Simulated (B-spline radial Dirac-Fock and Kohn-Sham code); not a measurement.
# Compton profile of Lr⁴³⁺

System: lawrencium as Lr⁴³⁺, configuration [Kr] 4d10 4f14.

The run's input, task.json:

```json
{"items": [{
  "Z": 103,
  "q": 43,
  "cfg": [[1, 0, 2], [2, 0, 2], [2, 1, 6], [3, 0, 2], [3, 1, 6], [3, 2, 10], [4, 0, 2], [4, 1, 6], [4, 2, 10], [4, 3, 14]],
  "A": 266,
  "rrms": 5.9465,
  "do": ["scatter"],
  "s": [0.0, 0.06, 0.08, 0.09, 0.11, 0.13, 0.16, 0.2, 0.24, 0.29, 0.35, 0.42, 0.51, 0.61, 0.74, 0.9, 1.08, 1.31, 1.59, 1.92, 2.32, 2.81, 3.4],
  "pz": [0, 0.1, 0.2, 0.3, 0.4, 0.5, 0.6, 0.8, 1.0, 1.2, 1.4, 1.6, 1.8, 2.0, 2.5, 3.0, 4.0, 5.0, 7.0, 10.0, 15.0, 20.0, 30.0, 40.0, 60.0, 100.0],
  "hv_scatter": [1000, 5000, 8047.8, 20000, 30000, 50000, 200000, 1000000]
}]}
```

Launch: `python xray_run.py task.json out`

The computed values come from an atomic code on a B-spline grid: the impulse approximation on Dirac-Fock densities. pz is in atomic units of momentum; subshell profiles are per electron, for a selection of subshells; open shells are spread over both j values by their weights.

```tsv
pz	J total	J 1s1/2	J 3p3/2	J 4d5/2	J 4f7/2
0	2.193	0.00613	0.0327	0.0489	0.0371
0.8	2.187	0.00613	0.0327	0.0489	0.0371
1	2.183	0.00613	0.0327	0.0489	0.0371
1.2	2.179	0.00613	0.0327	0.0489	0.0371
1.4	2.173	0.00613	0.0327	0.0489	0.0371
1.6	2.167	0.00613	0.0327	0.0489	0.0371
1.8	2.160	0.00613	0.0327	0.0489	0.0371
2	2.151	0.00613	0.0327	0.0489	0.0371
2.5	2.127	0.00613	0.0327	0.0488	0.0371
3	2.096	0.00612	0.0326	0.0487	0.0371
4	2.013	0.00611	0.0323	0.0478	0.0370
5	1.903	0.00610	0.0318	0.0458	0.0367
7	1.617	0.00607	0.0297	0.0371	0.0348
10	1.147	0.00601	0.0240	0.0185	0.0270
15	0.6189	0.00587	0.0121	0.00354	0.0117
20	0.3628	0.00568	0.00457	0.00233	0.00399
30	0.1511	0.00518	0.00147	0.00143	0.000424
40	0.07484	0.00458	0.00136	0.000478	5.34e-05
60	0.02535	0.00336	0.000537	4.59e-05	1.66e-06
100	0.006446	0.00161	5.19e-05	1.04e-06	< 1e-6
```

J(0) = 2.193. The 4f7/2 subshell gives the largest part, 14 %.

Mean momentum ⟨p⟩ by subshell (a.u.): 1s1/2 142, 2s1/2 50.1, 2p1/2 64.2, 2p3/2 47.3, 3s1/2 24.2, 3p1/2 28.7, 3p3/2 23.7, 3d3/2 28.4, 3d5/2 27.1, 4s1/2 13.2, 4p1/2 14.9, 4p3/2 13.0, 4d3/2 14.7, 4d5/2 14.2, 4f5/2 15.8, 4f7/2 15.6.
